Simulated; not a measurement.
Geometry (Å), basis def2-TZVPD:
```xyz
3

F     -1.17644    -0.00569    -0.08250
B      0.14184     0.35972     0.20792
O      1.23484    -0.21843    -0.03714
```

Output of a run of the program:

```
WARN dft: RAYON_NUM_THREADS=1 ignored (pool sized by the plan → 1); use --threads N
Functional definition: PBE-QIDH
integrals: 0.08 GiB planned
738 factors; integrals over basis functions are off by at most 1.1e-3 eV
mean field: 0.43 GiB planned
mean field evaluation 1: about -5429.7459 eV, gradient 2.3e1 eV
mean field evaluation 2: about -5429.7463 eV, gradient 2.3e1 eV
mean field evaluation 4: about -5432.1236 eV, gradient 3.2e0 eV
mean field evaluation 8: about -5432.2075 eV, gradient 3.1e-1 eV
mean field evaluation 16: about -5432.2107 eV, gradient 9.2e-4 eV
mean field -5432.21067069 eV, -199.6300600633 hartree, gradient 6.1e-6 eV, S^2 0.755895; 0 other end points of the search recorded, 0 dependent functions left out
3 core orbitals not correlated
reference -5432.21068547 eV, -199.6300606062 hartree; 9, 8 occupied and 105, 106 virtual orbitals, 738 factors
second order -17.83188943 eV of doubles, -0.00000000 eV of singles
Total energy: -5438.15464861 eV, -199.8484972228 hartree
```

Write an input that produces this run.

This is not unique; one that fits is 
Input:
```yaml
crystal:
  periodic: [false, false, false]
  atoms:
    - {symbol: F, position_ang: [-1.17643994, -0.00568529, -0.08249748]}
    - {symbol: B, position_ang: [0.14184000, 0.35971988, 0.20792032]}
    - {symbol: O, position_ang: [1.23484493, -0.21842897, -0.03714054]}
basis:
  gaussian:
    orbitals: def2-TZVPD
hamiltonian:
  xc: {name: PBE-QIDH}
total_charge: -1
magnetization: {spin_polarized: true, initial_magnetization: 1}
correlation: {electrons: outside_noble_gas}
```
